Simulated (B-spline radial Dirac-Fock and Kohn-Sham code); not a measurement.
**Widths and yields of inner-shell holes in Hs⁴⁺**

System: Hs⁴⁺ in the configuration 1s2 2s2 2p6 3s2 3p6 3d10 4s2 4p6 4d10 4f14 5s2 5p6 5d10 5f14 6s2 6p6 6d4 (predicted ground configuration).

Calculated with a radial finite-basis atomic code, using independent-particle radiative and Coulomb Auger rates from relativistic LDA hole-state orbitals, with Dirac-Fock energies.

Partial widths are in eV. Coster-Kronig decay leaves a hole in the same principal shell; its rates are the weakest part of the model, often 1.5 to 2.5 times too large and more for N holes. Holes without an open Auger channel, or with an unreliable SCF state, are not listed.

| hole | radiative | Auger | Coster-Kronig | total | fluorescence yield | lifetime (fs) |
| --- | --- | --- | --- | --- | --- | --- |
| K (1s) | 171 | 2.99 | 0 | 174 | 0.983 | 0.00379 |
| L1 (2s) | 5.84 | 2.50 | 12.4 | 20.7 | 0.282 | 0.0318 |
| L2 (2p1/2) | 9.43 | 3.19 | 2.44 | 15.1 | 0.626 | 0.0437 |
| L3 (2p3/2) | 7.54 | 5.59 | 0 | 13.1 | 0.574 | 0.0501 |
| M1 (3s) | 0.338 | 2.06 | 19.2 | 21.6 | 0.0157 | 0.0305 |
| M2 (3p1/2) | 0.328 | 2.13 | 15.0 | 17.4 | ? | ? |
| M3 (3p3/2) | 0.368 | 3.51 | 10.4 | 14.3 | 0.0258 | 0.0462 |
| M4 (3d3/2) | 0.525 | 4.86 | 0.646 | 6.03 | 0.0871 | 0.109 |
| M5 (3d5/2) | 0.473 | 5.28 | 0 | 5.76 | 0.0821 | 0.114 |
| N1 (4s) | 0.0280 | 0.804 | 13.9 | 14.7 | 0.00190 | 0.0447 |
| N2 (4p1/2) | 0.0313 | 0.858 | 14.8 | 15.7 | 0.00199 | 0.0419 |
| N3 (4p3/2) | 0.0193 | 1.04 | 8.71 | 9.78 | 0.00197 | 0.0673 |
| N4 (4d3/2) | 0.0145 | 1.24 | 4.97 | 6.22 | 0.00233 | 0.106 |
| N5 (4d5/2) | 0.0115 | 1.40 | 5.57 | 6.98 | 0.00165 | 0.0943 |
| N6 (4f5/2) | 0.000527 | 1.29 | 0 | 1.29 | 0.000407 | 0.508 |
| N7 (4f7/2) | 0.000453 | 1.36 | 0 | 1.36 | 0.000332 | 0.482 |

Question: What are the fluorescence yield and the lifetime of the M2 (3p1/2) hole?

Answer: The yield is the radiative width over the total, 0.0188, and the lifetime is ħ/Γ = 0.0377 fs.
